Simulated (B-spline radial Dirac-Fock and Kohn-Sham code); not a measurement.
**Magnetic form factor of the 4f shell of Ra³⁰⁺**

System: the Ra³⁰⁺ ion, [Kr] 4d10 4f12.

The computed values come from a radial B-spline solver: relativistic Hartree-Fock (Dirac-Fock) wave functions, averaged over the configuration. ⟨j_K⟩ is the integral of the 4f radial density with the spherical Bessel function j_K(4πsr), s = sin θ/λ.

Hund's rules give S = 1, L = 5, J = 6 for 4f12, so g = 1.167, and the dipole approximation is F = ⟨j0⟩ + C₂⟨j2⟩ with C₂ = (2 − g)/g = 0.714.

| s (Å⁻¹) | ⟨j0⟩ | ⟨j2⟩ | ⟨j4⟩ | ⟨j6⟩ | F (dipole) |
| --- | --- | --- | --- | --- | --- |
| 0 | 1.0000 | 0.0000 | 0.0000 | 0.0000 | 1.0000 |
| 0.05 | 0.9972 | 0.0011 | 0.0000 | 0.0000 | 0.9980 |
| 0.1 | 0.9890 | 0.0044 | 0.0000 | 0.0000 | 0.9922 |
| 0.15 | 0.9755 | 0.0098 | 0.0000 | 0.0000 | 0.9824 |
| 0.2 | 0.9568 | 0.0171 | 0.0001 | 0.0000 | 0.9690 |
| 0.25 | 0.9334 | 0.0263 | 0.0003 | 0.0000 | 0.9521 |
| 0.3 | 0.9055 | 0.0370 | 0.0006 | 0.0000 | 0.9319 |
| 0.35 | 0.8736 | 0.0491 | 0.0011 | 0.0000 | 0.9086 |
| 0.4 | 0.8381 | 0.0623 | 0.0018 | 0.0000 | 0.8826 |
| 0.45 | 0.7997 | 0.0763 | 0.0027 | 0.0001 | 0.8542 |
| 0.5 | 0.7588 | 0.0909 | 0.0040 | 0.0001 | 0.8237 |
| 0.6 | 0.6718 | 0.1204 | 0.0077 | 0.0003 | 0.7577 |
| 0.7 | 0.5813 | 0.1487 | 0.0130 | 0.0007 | 0.6875 |
| 0.8 | 0.4914 | 0.1740 | 0.0199 | 0.0015 | 0.6157 |
| 0.9 | 0.4053 | 0.1949 | 0.0284 | 0.0026 | 0.5445 |
| 1 | 0.3254 | 0.2106 | 0.0381 | 0.0044 | 0.4758 |
| 1.1 | 0.2536 | 0.2206 | 0.0486 | 0.0067 | 0.4112 |
| 1.2 | 0.1907 | 0.2252 | 0.0594 | 0.0097 | 0.3516 |
| 1.4 | 0.0925 | 0.2198 | 0.0802 | 0.0175 | 0.2495 |
| 1.6 | 0.0279 | 0.1999 | 0.0971 | 0.0273 | 0.1707 |

Radial moments of the shell: ⟨r²⟩ = 0.1497, ⟨r⁴⟩ = 0.03754, ⟨r⁶⟩ = 0.01428 in powers of bohr.
